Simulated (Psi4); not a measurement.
C$_{4}$H$_{16}$Al$_{2}$N$_{2}$, singlet, geometry from GFN2-xTB (such geometries of metal compounds can be far from the true shape); CCSD(T)/STO-3G in Psi4.

Here is a job for Psi4.
```
memory 2 GB

molecule {
0 1
Al    1.41999425   -0.02261340   -0.00045873
Al   -1.41999376    0.02261442    0.00124696
N     0.02183753    1.37092001    0.00856248
H     0.03125546    1.99269043   -0.79727496
H     0.03199127    1.97767975    0.82587488
C     2.29981865   -0.03430635    1.78384906
H     2.93402873   -0.91561744    1.92127778
H     1.60313821   -0.02211417    2.62896166
H     2.96177468    0.82671796    1.91901442
C     2.27213763   -0.03851841   -1.79793000
H     2.90380829   -0.92021690   -1.94420669
H     2.93155613    0.82223706   -1.94647020
H     1.56088360   -0.02827392   -2.63079715
N    -0.02182468   -1.37089334    0.01212420
H    -0.03224267   -1.99473936   -0.79209514
H    -0.03096214   -1.97554378    0.83101026
C    -2.29760094    0.03890920    1.78661025
H    -2.95938717   -0.82176269    1.92481735
H    -2.93164122    0.92057270    1.92255399
H    -1.59987118    0.02889489    2.63088537
C    -2.27436942    0.03388634   -1.79519938
H    -2.93397056   -0.82724819   -1.94070053
H    -1.56415056    0.02149337   -2.62892027
H    -2.90622272    0.91520577   -1.94296405
}

set {
  basis sto-3g
  freeze_core true
  mp2_type conv
  scf_type pk
  puream true
  d_convergence 1e-8
}

energy('ccsd(t)')
print_variables()
```

Output, abridged:

```
   => Loading Basis Set <=

    Name: STO-3G
    Role: ORBITAL
    Keyword: BASIS

         ---------------------------------------------------------
                                   SCF
               by Justin Turney, Rob Parrish, Andy Simmonett
                          and Daniel G. A. Smith
                              RHF Reference
         ---------------------------------------------------------

  ==> Geometry <==

    Molecular point group: c1
    Full point group: C1

    Geometry (in Angstrom), charge = 0, multiplicity = 1:

       Center              X                  Y                   Z               Mass
    ------------   -----------------  -----------------  -----------------  -----------------
         AL           1.419994166097    -0.022613575443    -0.000593722919    26.981538530000
         AL          -1.419993843903     0.022614244557     0.001111967081    26.981538530000
         N            0.021837446097     1.370919834557     0.008427487081    14.003074004430
         H            0.031255376097     1.992690254557    -0.797409952919     1.007825032230
         H            0.031991186097     1.977679574557     0.825739887081     1.007825032230
         C            2.299818566097    -0.034306525443     1.783714067081    12.000000000000
         H            2.934028646097    -0.915617615443     1.921142787081     1.007825032230
         H            1.603138126097    -0.022114345443     2.628826667081     1.007825032230
         H            2.961774596097     0.826717784557     1.918879427081     1.007825032230
         C            2.272137546097    -0.038518585443    -1.798064992919    12.000000000000
         H            2.903808206097    -0.920217075443    -1.944341682919     1.007825032230
         H            2.931556046097     0.822236884557    -1.946605192919     1.007825032230
         H            1.560883516097    -0.028274095443    -2.630932142919     1.007825032230
         N           -0.021824763903    -1.370893515443     0.011989207081    14.003074004430
         H           -0.032242753903    -1.994739535443    -0.792230132919     1.007825032230
         H           -0.030962223903    -1.975543955443     0.830875267081     1.007825032230
         C           -2.297601023903     0.038909024557     1.786475257081    12.000000000000
         H           -2.959387253903    -0.821762865443     1.924682357081     1.007825032230
[...]
  @RHF Final Energy:  -744.75930775504162
    Total Energy =                       -744.7593077550416183
[...]
             22   6         0.0072781524

    Largest TIjAb Amplitudes:
      7   7   8   8        -0.0364891442
      6   6   8   8        -0.0330342555
     21  21   2   2        -0.0257393640
      6   7   6   8        -0.0254571273
      7   6   8   6        -0.0254571273
     21  22   2   0        -0.0249985577
     22  21   0   2        -0.0249985577
     22  22   0   0        -0.0246567297
     22  22   2   2        -0.0242870712
     23  23   2   2        -0.0240975692

    SCF energy       (wfn)                    = -744.759307755041618
    Reference energy (file100)                = -744.759307755040140

    Opposite-spin MP2 correlation energy      =   -0.326480513513699
    Same-spin MP2 correlation energy          =   -0.041912780255642
    Singles MP2 correlation energy            =   -0.000000000000000
    MP2 correlation energy                    =   -0.368393293769341
      * MP2 total energy                      = -745.127701048809513

    Opposite-spin CCSD correlation energy     =   -0.444186141564487
    Same-spin CCSD correlation energy         =   -0.033812943367194
    Singles CCSD correlation energy           =    0.000000000000000
    CCSD correlation energy                   =   -0.477999084931681
      * CCSD total energy                     = -745.237306839971779

            **************************
            *                        *
            *        CCTRIPLES       *
            *                        *
            **************************

    Wave function   =    CCSD_T
    Reference wfn   =      RHF

    Nuclear Rep. energy (wfn)                =  546.266087208420345
    SCF energy          (wfn)                = -744.759307755041618
    Reference energy    (file100)            = -744.759307755040140
    CCSD energy         (file100)            =   -0.477999084931681
    Total CCSD energy   (file100)            = -745.237306839971779

    Number of ijk index combinations:             2600
    Approx. words needed per explicit thread:           55296
    Number of threads for explicit ijk threading:    1

    MKL num_threads set to 1 for explicit threading.

    (T) energy                                =   -0.004660898519408
      * CCSD(T) total energy                  = -745.241967738491212

  Variable Map:
  ----------------------------------------------------------------------------
[...]
  Array Variable Map:
  ----------------------------------------------------------------------------
[...]
[...]
```
